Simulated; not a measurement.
Basis-set extrapolation for C$_{8}$H$_{15}$N (`CCCCCCCC#N`) (PBE0-D4/def2-TZVP geometry, frozen core, the Gaussian-basis code of the program). Multiplicity 1, RHF reference.

```csv
,def2-TZVPP,def2-QZVPP
HF,-366.269789,-366.286206
MP2 correlation,-1.556327,-1.654036
CCSD(T) correlation,-1.701895,not run
```

Energies in hartree. Use E(X) = E(∞) + A·exp(−7.88·√X) for Hartree–Fock and E(X) = E(∞) + B·X^(−2.97) for correlation, with X = 3 and 4, and add CCSD(T) minus MP2 of the smaller set to the MP2 limit.

Problem. What is the CCSD(T) energy at the basis-set limit?

Solution. HF limit: -366.286206 + (-0.016417) × 0.13774 = -366.28847. MP2 limit: -1.654036 + (-0.097709) × 0.74074 = -1.72641. Higher-order term: -1.701895 − (-1.556327) = -0.14557. Total: -368.16045 hartree, 495.6 kJ/mol below CCSD(T)/def2-TZVPP.

Wall time of a run on this molecule: CCSD(T)/def2-TZVPP single point, 49 s. It ran on one NVIDIA H100 GPU, with 5 threads of AMD EPYC 7R13. Shared host and GPU; development build.
